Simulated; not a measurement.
Relaxation path of C2H9NSi (intended: SMILES C[SiH2]CN) (positions of C3 and N4 exchanged). Calculation: PBE0/def2-TZVP, restricted as run.

SMILES: C(N)[SiH2]C
```xyz
13

C      1.2557     0.9711    -0.8638
Si     0.4254    -0.6933    -0.6986
C     -1.7035     0.2324     0.7559
N     -0.6202    -0.7381     0.8534
H      1.8709     1.1681     0.0381
H      1.9060     0.9707    -1.7624
H      0.4853     1.7624    -0.9670
H      1.4553    -1.7392    -0.6162
H     -0.4253    -0.9375    -1.8727
H      0.0181    -0.5185     1.7368
H     -1.0435    -1.7597     0.9582
H     -1.2945     1.1898     0.8568
H     -2.3296     0.0918     1.5815
```
Charge 0, spin multiplicity 1.

Energy above the end point at the optimiser's evaluations (trial steps that it rejected included):

(evaluation, kcal/mol): (1, 65.94); (2, 53.75); (3, 51.01); (4, 49.63); (5, 47.75); (7, 39.84); (8, 32.52); (9, 22.85); (10, 12.08); (11, 6.96); (12, 4.01); (13, 2.86); (14, 2.45); (15, 2.04); (16, 1.54); (18, 0.16); (19, 0.02); (20, 0.00); (21, 0.00); (22, 0.00)

Distances along the way (Å):

| evaluation | C3–H10 | C3–H11 | N4–H12 | N4–H13 |
|---|---|---|---|---|
| 1 | 2.12 | 2.11 | 2.04 | 2.03 |
| 5 | 2.28 | 2.10 | 2.13 | 2.16 |
| 9 | 2.17 | 2.16 | 2.15 | 2.21 |
| 13 | 2.07 | 2.06 | 2.14 | 2.14 |
| 17 | 2.06 | 2.04 | 2.08 | 2.18 |
| 22 | 2.06 | 2.05 | 2.09 | 2.17 |

Outcome: it is the intended molecule with like atoms exchanged; minimum (C1).
